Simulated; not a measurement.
Values are calculated unless marked as measured or tabulated.
Numerical settings for the radon ion Rn+, [Hg] 6p5. Code: a radial shooting solver on a logarithmic mesh with Libxc functionals. Model: scalar-relativistic Kohn-Sham, SCAN, spin-polarised, spherical densities, finite nucleus; open shells are filled with parallel spins first (spin-orbit coupling, left out, can overturn this in heavy ions); meta-GGA in the generalised Kohn-Sham scheme; Fermi nuclear charge, rms radius 5.6915 fm. The defaults (mesh step 0.008 in ln r, mesh end at 40 bohr or more with all orbitals vanishing there, Anderson mixing 0.5 over 9 steps, residual threshold near 1e-9 with the energy settled to 1e-9 hartree or 1e-11 of itself, here a cap of 50 iterations) give E = -23550.583 hartree and 6p at -15.775 eV in 21 iterations. Run on one thread of a shared host, so times are rough (Arm Neoverse N1): 0.55 s of CPU time, 0.55 s wall, 21 iterations on 2360 mesh points. Changes against that run (0 stands for a change within the tolerance of the run):

setting,iterations,converged,E (mhartree),e(6p) (meV),CPU (s)
mesh step in ln r 0.12,4,no,diverged,-,0.02
mesh step in ln r 0.2,2,no,diverged,-,0.01
mesh step in ln r 0.05,15,yes,-159,+13.5,0.1
mesh end (bohr) 8,20,yes,-0.0118,+8.81,0.49
mesh end (bohr) 20,21,yes,+0.0136,0,0.53
residual threshold 0.01,11,yes,+0.0131,-0.332,0.34
residual threshold 0.001,11,yes,+0.0131,-0.332,0.34
mixing 2.5,21,yes,0,+0.0189,0.57
"linear mixing, mixing 0.8",37,yes,0,+0.0126,1
"linear mixing, mixing 0.5",49,yes,0,0,1
mixing history 2,31,yes,0,0,0.7
iteration cap 5,5,no,+13.4,+47.3,0.17

Settings that end as converged yet miss the energy by more than 1 mhartree: mesh step in ln r 0.05 (-0.159 hartree). A mesh that ends early acts as a hard wall.
